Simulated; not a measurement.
The numbers below are computed, except where a source is named.
Question: These are the eigenvalues of the occupied orbitals of an atom or ion with whole-number occupations (Ry). Code: a radial shooting solver on a logarithmic mesh with Libxc functionals. Model: scalar-relativistic Kohn-Sham, BLYP, spin-polarised, spherical densities, finite nucleus; Fermi nuclear charge, rms radius of each element as measured or else 0.836 A^(1/3) + 0.57 fm.

1s up: -7448.784
1s down: -7448.780
2s up: -1364.524
2s down: -1364.522
2p up: -1154.386
2p down: -1154.383
3s up: -338.1359
3s down: -338.1331
3p up: -278.8813
3p down: -278.8782
3d up: -222.8633
3d down: -222.8603
4s up: -83.33607
4s down: -83.33138
4p up: -63.93190
4p down: -63.92698
4d up: -42.86503
4d down: -42.85959
4f up: -19.99486
4f down: -19.98896
5s up: -18.32463
5s down: -18.31197
5p up: -12.58436
5p down: -12.57183
5d up: -6.26060
5d down: -6.23821
6s up: -4.04303
6s down: -3.94914
6p up: -2.74089
6p down: -2.63722

Which element is it, and in what charge state? The configuration may be excited. Open shells, if any, are filled with parallel spins first.

Answer: Z = 87, francium, charge +3: Fr3+ in [Hg] 6p4. The list shows which subshells hold electrons but not how many an open one holds; the 1s level, -3724.4 hartree, gives Z - s = 86.3 by -(Z - s)^2/2, which with screening and relativity narrows Z to a few neighbours, and the depths of the outer levels then fix element, charge and occupations together.

Timing: the calculation behind this took 0.38 s of wall time on one thread (processor not recorded).
